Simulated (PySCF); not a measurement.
Compound: C4H7GeP.
Bonds: P1–Ge2, Ge2–C3, C3–C4 (double), C4–C5, C5–C6 (double), Ge2–C6. Hydrogens: H7, H8 on P1; H9 on Ge2; H10 on C3; H11 on C4; H12 on C5; H13 on C6.

Torsions of this conformer, `[PH2:1][GeH:2]1[CH:3]=[CH:4][CH:5]=[CH:6]1`: H–P1–Ge2–C3 -37°, H–P1–Ge2–C3 56°.

The closed-shell ground state was solved at several levels (PySCF, density fitting, gas phase). Geometry: PBE0-D3(BJ)/def2-SVP, one conformer, isolated molecule. The calculation is non-relativistic and has no spin–orbit coupling, an omission that weighs most on germanium.

| level | basis functions | total energy (Eh) | HOMO (eV) | LUMO (eV) | gap (eV) | dipole (D) |
| --- | --- | --- | --- | --- | --- | --- |
| wB97X-D/def2-SVPD | 198 | -2574.4856 | -8.63 | 0.12 | 8.75 | 1.09 |
| PBE0/pcSseg-1 | 168 | -2574.1181 | -6.85 | -1.61 | 5.24 | 1.16 |

Task: Estimate the row for CAM-B3LYP/pcSseg-2, a basis of 348 functions; the other rows only guide the guess.

Result: Total energy -2575.1073 Eh, HOMO -8.06 eV, LUMO -0.53 eV, gap 7.53 eV, dipole 1.05 D.

Task: Over all these levels, which gives the widest orbital gap and which the narrowest?

Result: wB97X-D/def2-SVPD (range-separated hybrid) has the widest, 8.75 eV, and PBE0/pcSseg-1 (global hybrid, 25 % exact exchange) the narrowest, 5.24 eV. Functional and basis both differ between the two, so the spread mixes both effects.

Task: How far do the dipole and the HOMO energy spread over the levels?

Result: The dipole runs from 1.05 to 1.16 D (mean 1.10 D) and the HOMO from -8.63 to -6.85 eV.

wB97X-D is run here without its empirical dispersion term; that term would change no orbital, density or response property at a fixed geometry.

Wall time of the runs with 13 atoms in the input: PBE0/pcSseg-1 NMR shielding, 40 s; CAM-B3LYP/pcSseg-2 NMR shielding, 3 min; TDDFT wB97X-D/def2-SVPD, 3.5 min. They ran on one thread of Arm Neoverse N1. This isn't a like-for-like benchmark. The hosts were shared with other jobs, which can slow a run.
